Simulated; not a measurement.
Reaction (redistribution): `C[CH2][In]([NH2])[SH]` + `[CH3][GeH2][SH]` → `[NH2][In]([SH])[SH]` + `C[CH2][GeH2][CH3]`

Computed with an electronic-structure code on PBE0-D4/def2-TZVP structures; ΔE is electronic, products minus reactants. CBS: MP2 limit from def2 TZ/QZ plus the TZ coupled-cluster correction, frozen cores. Functionals use def2-TZVPP. def2 core potentials past Kr. For Ge, In outer-core shells are correlated without core-valence functions, which leaves a few kJ/mol of doubt a bond. Scalar relativity is left out up to krypton. Each species was taken in one conformer, which may not be the lowest.

`C[CH2][In]([NH2])[SH]`:

Z-matrix (Å, degrees):
```
C
C 1 1.522
H 1 1.095 2 111.3
H 1 1.093 2 111.9 3 -120.0
H 1 1.093 2 111.9 3 120.0
In 2 2.151 1 113.4 3 179.9
H 2 1.093 1 111.3 3 59.3
H 2 1.093 1 111.3 3 -59.2
S 6 2.404 2 118.5 1 0.7
N 6 2.019 2 127.8 1 -173.4
H 9 1.343 6 94.0 2 -177.3
H 10 1.009 6 119.0 2 -163.6
H 10 1.009 6 119.4 2 -24.6
```

`[CH3][GeH2][SH]`:

Cartesian coordinates in Å:
```
C -0.256 -1.359 0.183
Ge 0.451 0.453 0.137
S -1.066 1.660 -0.967
H 0.436 -2.016 0.712
H -0.390 -1.733 -0.833
H -1.217 -1.372 0.696
H 1.798 0.521 -0.607
H 0.631 1.030 1.554
H -0.387 2.815 -0.874
```

`[NH2][In]([SH])[SH]`:

```xyz
8

N     0.431    0.359    1.945
In   -0.003    0.028    0.009
S    -2.254   -0.443   -0.608
S     1.707    0.308   -1.624
H     1.392    0.228    2.226
H    -0.177   -0.070    2.628
H    -1.976   -0.479   -1.922
H     0.880    0.068   -2.655
```

`C[CH2][GeH2][CH3]`:

Z-matrix (Å, degrees):
```
C
C 1 1.523
H 1 1.093 2 111.7
H 1 1.094 2 111.6 3 120.0
H 1 1.093 2 111.4 3 -120.0
Ge 2 1.963 1 113.2 3 60.4
H 2 1.094 1 110.7 3 -60.7
H 2 1.094 1 110.6 3 -178.4
C 6 1.956 2 110.8 1 -60.3
H 6 1.545 2 109.1 1 60.1
H 6 1.544 2 109.9 1 178.4
H 9 1.091 6 110.6 2 60.7
H 9 1.091 6 110.3 2 -59.4
H 9 1.091 6 110.5 2 -179.4
```

| level | ΔE (kcal/mol) |
| --- | --- |
| PBE0-D4 | -10.6 |
| HF/CBS(def2) | -12.0 |

(1) What does CCSD(T)/CBS give? (An estimate is asked.)

Largest T1 diagnostic among the species: 0.014.

Answers

(1) The program gave: -10.8 kcal/mol. The listed levels differ from it by 0.2, -1.2 kcal/mol.

In def2-TZVPP, CCSD(T) changes the Hartree–Fock value by +1.4 kcal/mol (the triples alone add +0.1 kcal/mol) and MP2 changes it by +1.6 kcal/mol.

CCSD(T)/CBS has its own doubt, a few kJ/mol and more with outer-core shells, so smaller differences from it don't rank the levels.

Wall-clock times of runs on species here (8 to 14 atoms): PBE0-D4/def2-TZVPP single point (4 runs), 2.3 to 4.2 s each on 2 to 4 threads, plus one NVIDIA H100 GPU for one of the runs; PBE0-D4/def2-TZVP relaxation (4 runs), 13 to 70 s each on 2 to 4 threads, plus one NVIDIA H100 GPU for one of the runs; CCSD(T)/def2-TZVPP single point (4 runs), 5.5 to 85 s each on 2 to 4 threads, plus one NVIDIA H100 GPU for 2 of the runs; PBE0-D4/def2-TZVP vibrational analysis (3 runs), 91 s to 2.5 min each on 2 to 4 threads. They ran on AMD EPYC 7R13 or AMD EPYC 7R43 (where recorded). Some hosts and some GPUs were shared, so the times are rough. The program was a development build.
